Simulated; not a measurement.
Reaction: C3H2F2 (SMILES FC=C=CF) → C3H2F2 (1,1-difluoropropa-1,2-diene, SMILES C=C=C(F)F)
Each species at its own B3LYP-D3(BJ)/def2-TZVP minimum.

Total energies in hartree. UHF or UKS for unpaired electrons; spin-orbit terms are left out. Correlated methods leave the cores frozen. No relativity. The restricted determinant of C3H2F2 (FC=C=CF, singlet) is unstable towards broken spin symmetry in at least one set run. The restricted determinant of C3H2F2 (C=C=C(F)F, singlet) is unstable towards broken spin symmetry in at least one set run.

```tsv
species	HF/cc-pVTZ	CCSD(T)/cc-pVTZ	HF/cc-pVQZ	CCSD(T)/cc-pVQZ	CCSD(T)/cc-pVDZ	CCSDT(Q)/cc-pVDZ
1: C3H2F2 (1,3-difluoropropa-1,2-diene, SMILES C(F)=C=CF)	-313.66541	-314.68102	-313.68964	-314.77779	-314.36509	-314.36833
2: C3H2F2 (1,1-difluoropropa-1,2-diene, SMILES FC(=C=C)F)	-313.67166	-314.68672	-313.69541	-314.78287	-314.37248	-314.37553
```

Question: Work out the isomerisation energy (0 K, harmonic B3LYP-D3(BJ) zero-point energies) in kJ/mol: take Hartree-Fock from cc-pVQZ, extrapolate the CCSD(T) correlation energy as X^-3 (X = 3, 4), and add CCSDT(Q) - CCSD(T) in cc-pVDZ. The further terms named in the bracket sum to -0.00047 hartree. 1 hartree = 2625.5 kJ/mol.

Answer: 
Species 1: correlation (64·(-1.08815) - 27·(-1.01561))/37 = -1.14108; step -0.00324; E1 = -313.68964 + (-1.14108) + (-0.00324) = -314.83396
Species 2: correlation (64·(-1.08746) - 27·(-1.01506))/37 = -1.14029; step -0.00305; E2 = -313.69541 + (-1.14029) + (-0.00305) = -314.83875
-1·E1 +1·E2 -0.00047 = -0.00526 hartree = -13.8 kJ/mol.
